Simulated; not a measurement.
Two structures of CH5NOSi, closed shell, reached by relaxing down either side of one saddle point (PBE0-D4/def2-TZVP). Energies are electronic, without zero-point energy. Program: an electronic-structure code. Basis: def2-TZVPP and def2-QZVPP. Cores are frozen in the correlated methods. Extrapolation: Hartree–Fock as exp(−7.88 √X), correlation as X^−2.97. First:

| atom | x (Å) | y (Å) | z (Å) |
| --- | --- | --- | --- |
| H1 | -0.7113 | -0.1544 | -2.3686 |
| N2 | -0.2892 | -0.3882 | -1.4828 |
| C3 | -0.4064 | 0.4782 | -0.4490 |
| Si4 | 0.4020 | 0.0225 | 1.2352 |
| O5 | -1.0018 | 1.5347 | -0.5386 |
| H6 | 0.2060 | -1.2560 | -1.3900 |
| H7 | 1.3860 | 1.0811 | 1.5614 |
| H8 | -0.6742 | -0.0186 | 2.2528 |
| H9 | 1.0890 | -1.2992 | 1.1796 |

Second:

```csv
atom,x (Å),y (Å),z (Å)
H1,-1.2259,1.1592,-1.7948
N2,-0.0978,-0.7746,-1.5328
C3,-0.2503,0.0819,-0.6145
Si4,0.3934,0.0001,1.1724
O5,-0.9414,1.2095,-0.8683
H6,0.4388,-1.5762,-1.2173
H7,1.3061,1.1405,1.4308
H8,-0.7466,0.0447,2.1206
H9,1.1237,-1.2852,1.3038
```

(1) Which bonds change from the first to the second?

(2) Give the saddle point's structure and its height above each. (To be estimated.)

The T1 diagnostic stays at or below 0.020.

Answers

(1) CH₅NOSi ([NH2][C]([O])[SiH3]) → CH₅NOSi ([NH][C]([OH])[SiH3]); bonds formed: H1–O5; bonds broken: H1–N2.

(2) By the calculation: 1.873 eV above the first and 1.480 eV above the second (CCSD(T) at an estimated basis limit (MP2 extrapolated from triple and quadruple zeta, plus CCSD(T) − MP2 in triple zeta)).
```
atom    x (Å)    y (Å)    z (Å)
  H1  -0.9196   0.5132  -1.9141
  N2  -0.2183  -0.5402  -1.5317
  C3  -0.2925   0.2347  -0.4889
 Si4   0.4081   0.0255   1.2619
  O5  -0.9713   1.2703  -0.8333
  H6   0.2536  -1.4323  -1.5714
  H7   1.3451   1.1440   1.5162
  H8  -0.7238   0.0591   2.2163
  H9   1.1186  -1.2743   1.3451
```

Labels in which every atom is bracketed show which atoms are joined, not bond orders.

For scale, one of the runs: CCSD(T)/def2-TZVPP, 205 basis functions, launched by `dft run in.yaml --threads 4 --pin off --events-out ev --progress --plain --max-ram 9574MiB`. The run took 38 s on 4 CPU threads of an Arm Neoverse V2 (shared host), with 2.7 GiB of host memory at its peak.
